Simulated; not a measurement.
Cost and result up the ladder for Al(CNMe)H3 (C2H6AlN) (10 atoms). The state is a singlet with charge 0. Geometry: r2SCAN-D4/def2-SVP.

```xyz
10

Al    2.2085   -0.9268   -0.4153
C     0.3146   -0.1332   -0.0586
N    -0.7454    0.3106    0.1419
C    -2.0261    0.8504    0.3809
H    -2.4168    0.4664    1.3344
H    -2.7063    0.5619   -0.4335
H    -1.9612    1.9471    0.4296
H     2.5299   -0.2090   -1.8152
H     1.8339   -2.4877   -0.4529
H     2.9689   -0.3796    0.8887
```

The program on 4 threads of Arm Neoverse V1 on a shared host. Times are rough, and most runs start from the orbitals of an earlier one. ωB97M-V/def2-TZVP serves as the yardstick here, not as an exact answer. Differences are given only for rows in sets of like size (and for xTB, whose basis is part of the method), since another set adds its own error. Binding counts from free atoms at the same level (Al doublet, C triplet, N quartet, H doublet; other spins of the atoms weren't run), without zero-point energy or a counterpoise term.

B3LYP takes the VWN-RPA correlation. Correlated methods freeze 8 core orbitals.

Correlated methods converge slowly with the basis.

```csv
level,functions,wall time
HF/STO-3G,30,0.1 s
PBE-D4/def2-SVP,90,0.65 s
HF/def2-TZVP,166,0.7 s
PBE0-D4/def2-SVP,90,0.75 s
MP2/def2-TZVP,166,1.2 s
PBE-D4/def2-TZVP,166,1.2 s
BLYP-D4/def2-TZVP,166,1.3 s
B3LYP-D4/def2-TZVP,166,1.6 s
PBE0-D4/def2-TZVP (with forces),166,2.3 s
r2SCAN-D4/def2-TZVP,166,2.6 s
r2SCAN0-D4/def2-TZVP,166,2.9 s
r2SCANh-D4/def2-TZVP,166,3 s
ωB97M-V/def2-TZVP,166,5.5 s
CCSD(T)/def2-TZVPP,219,53 s
```

(1) Estimate what each level gives for the binding energy per atom (eV).

Answers

(1) 
```json
{"level": "HF/STO-3G", "binding energy per atom (eV)": "3.29", "difference from ωB97M-V/def2-TZVP (eV)": "–"}
{"level": "PBE-D4/def2-SVP", "binding energy per atom (eV)": "3.69", "difference from ωB97M-V/def2-TZVP (eV)": "–"}
{"level": "HF/def2-TZVP", "binding energy per atom (eV)": "2.59", "difference from ωB97M-V/def2-TZVP (eV)": "-1.01"}
{"level": "PBE0-D4/def2-SVP", "binding energy per atom (eV)": "3.62", "difference from ωB97M-V/def2-TZVP (eV)": "–"}
{"level": "MP2/def2-TZVP", "binding energy per atom (eV)": "3.49", "difference from ωB97M-V/def2-TZVP (eV)": "-0.12"}
{"level": "PBE-D4/def2-TZVP", "binding energy per atom (eV)": "3.66", "difference from ωB97M-V/def2-TZVP (eV)": "0.05"}
{"level": "BLYP-D4/def2-TZVP", "binding energy per atom (eV)": "3.61", "difference from ωB97M-V/def2-TZVP (eV)": "0.01"}
{"level": "B3LYP-D4/def2-TZVP", "binding energy per atom (eV)": "3.61", "difference from ωB97M-V/def2-TZVP (eV)": "0.00"}
{"level": "PBE0-D4/def2-TZVP (with forces)", "binding energy per atom (eV)": "3.58", "difference from ωB97M-V/def2-TZVP (eV)": "-0.02"}
{"level": "r2SCAN-D4/def2-TZVP", "binding energy per atom (eV)": "3.59", "difference from ωB97M-V/def2-TZVP (eV)": "-0.02"}
{"level": "r2SCAN0-D4/def2-TZVP", "binding energy per atom (eV)": "3.53", "difference from ωB97M-V/def2-TZVP (eV)": "-0.08"}
{"level": "r2SCANh-D4/def2-TZVP", "binding energy per atom (eV)": "3.56", "difference from ωB97M-V/def2-TZVP (eV)": "-0.04"}
{"level": "ωB97M-V/def2-TZVP", "binding energy per atom (eV)": "3.60", "difference from ωB97M-V/def2-TZVP (eV)": "0.00"}
{"level": "CCSD(T)/def2-TZVPP", "binding energy per atom (eV)": "3.50", "difference from ωB97M-V/def2-TZVP (eV)": "-0.10"}
```
